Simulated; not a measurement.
Md LXXXIII, configuration [Ar] 3d1. All-electron calculation, Dirac Kohn-Sham, relativistic LDA (MacDonald-Vosko exchange, VWN5 correlation), spin-unpolarised, spherical densities, finite nucleus; open shells fill j = l - 1/2 first; Fermi nuclear charge, rms radius 5.89 fm (estimated from 0.836 A^(1/3) + 0.57 fm). Program: a radial shooting solver on a logarithmic mesh with Libxc functionals.

Normalised radial functions P(r) = r R(r) (large component), r in bohr:

| r | 2s1/2 | 3p3/2 |
|---|---|---|
| 0.0005558 | 1.0647 | 0.0061 |
| 0.0007009 | 1.2273 | 0.0093 |
| 0.0008839 | 1.4064 | 0.0141 |
| 0.001115 | 1.6004 | 0.0215 |
| 0.001406 | 1.8053 | 0.0326 |
| 0.001773 | 2.0140 | 0.0492 |
| 0.002236 | 2.2150 | 0.0740 |
| 0.00282 | 2.3907 | 0.1105 |
| 0.003556 | 2.5161 | 0.1638 |
| 0.004485 | 2.5573 | 0.2403 |
| 0.005656 | 2.4718 | 0.3480 |
| 0.007132 | 2.2104 | 0.4958 |
| 0.008995 | 1.7240 | 0.6915 |
| 0.01125 | 1.0064 | 0.9292 |
| 0.01419 | 0.0027 | 1.2182 |
| 0.0179 | -1.2130 | 1.5234 |
| 0.02257 | -2.5057 | 1.7853 |
| 0.02846 | -3.6554 | 1.9059 |
| 0.0359 | -4.3941 | 1.7548 |
| 0.04527 | -4.4988 | 1.2070 |
| 0.05709 | -3.9160 | 0.2190 |
| 0.072 | -2.8422 | -1.0731 |
| 0.0908 | -1.6647 | -2.3073 |
| 0.1145 | -0.7517 | -3.0054 |
| 0.1444 | -0.2463 | -2.8638 |
| 0.1807 | -0.0575 | -2.0651 |
| 0.2278 | -0.0078 | -1.0672 |
| 0.2873 | -0.0006 | -0.3744 |
| 0.3624 | 0.0000 | -0.0818 |
| 0.457 | 0.0000 | -0.0099 |
| 0.5763 | 0.0000 | -0.0006 |
| 0.7268 | 0.0000 | 0.0000 |

2s1/2: eigenvalue -35360 eV, 1 radial node at r = 0.0142 bohr, <r> = 0.0486 bohr, 90 % of the charge inside 0.0775 bohr. 3p3/2: eigenvalue -11848.0 eV, 1 radial node at r = 0.0595 bohr, <r> = 0.130 bohr, 90 % of the charge inside 0.194 bohr.

The calculation behind this took 0.06 s on one thread (processor not recorded).
